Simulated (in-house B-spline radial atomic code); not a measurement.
# Binding energies in Bk XLIV (Bk43+)

NIST's tabulated ground configuration is [Kr] 4d10 4f8; each binding energy is the energy of the ion with one electron taken from that subshell, relaxed, less that of the parent. All numbers are computed (Dirac-Hartree-Fock, average of configuration; Fermi nucleus of rms radius 5.81532 fm) with an all-electron radial atomic-structure program (B-spline basis), not measured. Energies include first-order Breit, QED and recoil terms.

```tsv
subshell	X-ray name	binding energy (eV)	-ε (eV)	relaxation (eV)
1s	K	133346	134318.7	84.4
2p1/2	L2	26153	26329.3	47.4
3s	M1	8294.7	8339.4	16.1
3p1/2	M2	7892.3	7937.9	17.6
3p3/2	M3	6718	6747.5	14.5
3d3/2	M4	6099.2	6127.8	17.6
3d5/2	M5	5870.8	5895.2	16.6
4s	N1	3364.6	3376.2	3.2
4p1/2	N2	3179.3	3190.6	3.4
4p3/2	N3	2834.9	2841.6	2.6
4d3/2	N4	2543.6	2549.2	2.9
4d5/2	N5	2478.8	2483.3	2.6
4f	N6,7	2111.8	2115.5	3.3
```

Relaxation = -ε minus the binding energy without Breit, QED and recoil terms.

Emission lines follow as differences of binding energies, with λ = 12398.42 eV·Å / E:

```tsv
line	holes	energy (eV)	wavelength (Å)
K-L2	1s → 2p1/2	107193.0	0.11566
K-M3	1s → 3p3/2	126628.0	0.097912
L2-M4	2p1/2 → 3d3/2	20053.8	0.61826
L2-N4	2p1/2 → 4d3/2	23609.4	0.52515
```

Question: What does it cost to remove both a 1s and a 3d3/2 electron?

Answer: 139650 eV, which is 202.7 eV more than the two single binding energies together.

Question: What does it cost to remove both a 4d5/2 and a 4f electron?

Answer: 4662.9 eV, which is 72.29 eV more than the two single binding energies together.

Timing: 21 timed runs behind this needed 0.49 to 0.75 s of wall time each (median 0.52 s), on one thread (processor not recorded).
